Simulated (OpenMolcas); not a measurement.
**Pa3+: moving or changing the point charges**

Pa3+ among 6 point charges of -2 e arranged as a trigonal antiprism (D3d), 2.78 Å from the ion, with a polar angle of 64.0° against the regular 54.74°.

```json
{"Program": "OpenMolcas", "Method": "SS-CASPT2, IPEA 0.25 Eh, imaginary shift 0.1 Eh (closed shells correlated: 6s 6p)", "Basis": "ANO-RCC-VDZP [8s7p5d3f1g]", "Scalar Hamiltonian": "DKH2, point nucleus", "Active space": "2 electrons in 7 orbitals (5f)", "State averaging": "2S+1 = 3 even, 21 roots; 2S+1 = 1 even, 27 roots kept (CI in the orbitals of an earlier block)", "Spin-orbit coupling": "state interaction with AMFI integrals over the reference wave functions"}
```

Runs around this geometry, states (labels of D3, the rotations of D3d). Energies in cm-1 above the lowest state or level, χT in cm3 K/mol.

| R (Å) | q (e) | Ground state | First state of that spin | First gap with spin-orbit (degeneracies) | Width of lowest J | χT at 300 K |
| --- | --- | --- | --- | --- | --- | --- |
| 2.78 | -1 | 3E | 3A2 59 | 210 (1, 2) | 1954 | 1.446 |
| 2.78 | -2 | 3E | 3A2 230 | 430 (1, 2) | 4202 | 1.073 |
| 3.09 | -2 | 3E | 3A2 83 | 270 (1, 2) | 2859 | 1.323 |
| 3.21 | -2 | 3E | 3A2 68 | 240 (1, 2) | 2489 | 1.384 |

Taking the width of the lowest J multiplet as R^-n, n = -ln(2489 / 4202) / ln(3.21 / 2.78) = 3.6 between the shortest and longest distance.

Scaling the charges by -1 / -2 = 0.50 scales the width of the lowest J multiplet by 1954 / 4202 = 0.47; with fixed orbitals a first-order splitting would follow the charge.

Roots that are degenerate in the reference are averaged as groups; the widest CASPT2 spread within a group is 210 cm-1 (the 2-fold group of multiplicity 3 near 14500 cm-1 above the lowest state of its run, R = 3.21, q = -2). Shifts and gaps below about the spread of the groups concerned are not significant. Over all roots computed the reference weight is 0.86 to 0.94 in R = 2.78 in q = -1, 0.85 to 0.94 in R = 3.09 in q = -2, 0.86 to 0.94 in R = 3.21 in q = -2; the roots of lowest weight are the least certain, and an intruder state may touch them. This is an electrostatic model: the charges have no orbitals. No measured value stands beside these numbers.

Cost: 4 timed runs behind this needed 14 to 22 s of wall time each, on one thread of Arm Neoverse V1 or Intel Xeon Platinum 8488C (Sapphire Rapids), where recorded. Launch command: `OMP_NUM_THREADS=1 MOLCAS_MEM=2252 MOLCAS_PROJECT=a pymolcas a.inp > a.log`. Some hosts were shared with other jobs.
